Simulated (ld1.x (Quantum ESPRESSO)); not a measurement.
# Fe (Z = 26): excitation energies, all-electron against PAW

Fe (Z = 26), PAW, made with ld1.x (Quantum ESPRESSO) 7.5 (Wu–Cohen, scalar-relativistic). Core [Ne], reference 3s2 3p6 3d5 4s0 4p0 (charge +3). Waves: 3s (bound): rcut 1.05, rcutus 1.15 bohr; 4s (bound, empty): rcut 1.05, rcutus 1.15 bohr; 3p (bound): rcut 1.15, rcutus 1.30 bohr; 4p (bound, empty): rcut 1.15, rcutus 1.30 bohr; 3d (bound): rcut 1.55, rcutus 1.85 bohr; 3d channel at 0.1 Ry: rcut 1.55, rcutus 1.85 bohr. Local part: all-electron potential smoothed inside 1.25 bohr (lloc = -1). Core correction: Bessel-smoothed model core, default radius (core density twice the valence density). Augmentation charge: BESSEL, radius 1.05 bohr.

Energies are relative to the spin-unpolarised reference configuration 3s2 3p6 3d5 4s0 4p0; without spin polarisation the order of configurations can differ from experiment. Not all tests gave a result: 1 of 7 tests not solved or not reliable. Left out of the table: 3s2 3p6 3d7 4s1 4p0 (solver errors, printed error -2885 eV).

Its overlap operator is not positive definite in a basis up to 400 Ry (lowest eigenvalue s -4.41), so the file is unfit for use: the generalised eigenproblem breaks down once the basis is large enough, and its test numbers describe a broken file.

```tsv
valence configuration	charge	ΔE all-electron (eV)	error AE − PS (meV)
3s2 3p6 3d6 4s2 4p0	0	-59.071	+5.3
3s2 3p6 3d6 4s1 4p0	+1	-50.311	+4.6
3s2 3p6 3d6 4s0 4p0	+2	-34.220	+0.6
3s2 3p6 3d6 4s0 4p2	0	-50.528	+10
3s2 3p6 3d5 4s2 4p0	+1	-44.819	+0.7
3s1 3p6 3d6 4s2 4p0	+1	42.609	-16
```

The ghost test of this file was not conclusive.

The run behind this needed 2.3 s of wall time on one thread (processor not recorded).
